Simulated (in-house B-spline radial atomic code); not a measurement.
Checks on a self-consistent run for Ra XXXIX (Ra38+), [Kr] 4d10 4f4. Computed with an all-electron radial atomic-structure program (B-spline basis): Dirac-Hartree-Fock, average of configuration, Fermi nucleus of rms radius 5.7211 fm.

```
orbital       q       ε (Eh)    <1/r>        <r²>  small-component weight
  1s1/2       2  -3901.04244  113.392  0.00029634                 0.11483
  2s1/2       2   -767.85361  28.4172  0.00439519                0.026851
  2p1/2       2   -740.31133  28.3277  0.00306407                0.026935
  2p3/2       4   -627.15441  21.6365  0.00423119                0.023179
  3s1/2       2   -234.14757  10.4446   0.0281061               0.0092507
  3p1/2       2   -221.77601  10.3388   0.0253964               0.0091833
  3p3/2       4   -195.45536   8.5929   0.0313448               0.0081256
  3d3/2       4   -175.84036  8.46751   0.0236504               0.0079626
  3d5/2       6   -170.42985  8.09927   0.0252316                0.007687
  4s1/2       2    -95.37946  4.67065    0.121899               0.0035928
  4p1/2       2    -89.78944  4.57833    0.120765               0.0035116
  4p3/2       4    -82.12954  4.00981    0.141741               0.0031774
  4d3/2       4    -73.12222   3.8585    0.136808               0.0029931
  4d5/2       6    -71.60593  3.73349    0.143122               0.0029015
  4f5/2  1.7143    -61.10275  3.53968    0.122552               0.0026308
  4f7/2  2.2857    -60.68928  3.49475    0.125048               0.0025956
```

Electron-electron repulsion V_ee = 5794.5373 hartree.

(1) What total energy follows from the eigenvalues?

(2) Does the Dirac virial theorem hold?

(3) What diamagnetic shielding (Lamb formula) and susceptibility (Langevin formula) do the radii give?

Answers

(1) The eigenvalues count the repulsion twice, so E = Σqε - V_ee = -18411.088 - 5794.537 = -24205.625 hartree; the run printed -24205.625.

(2) For a point nucleus E = -2c²Σq·w, with w the small-component weight. Here Σq·w = 0.64403 and c = 137.0360, so the ratio E/(-2c²Σq·w) is 1.000718; the finite nucleus accounts for the departure from 1.

(3) σ = (α²/3)Σq<1/r> = 671.653/(3·137.036²) = 11922 ppm, and χ = -0.79199×10⁻⁶·Σq<r²> = -2.744×10⁻⁶ cm³/mol with Σq<r²> = 3.465 bohr². Both are non-relativistic formulas without the paramagnetism of open shells; for so heavy an element the full relativistic shielding is larger by tens of per cent and can be twice as large.

Run time: a run of the calculation behind this took 0.58 s (wall time) on one thread (processor not recorded).
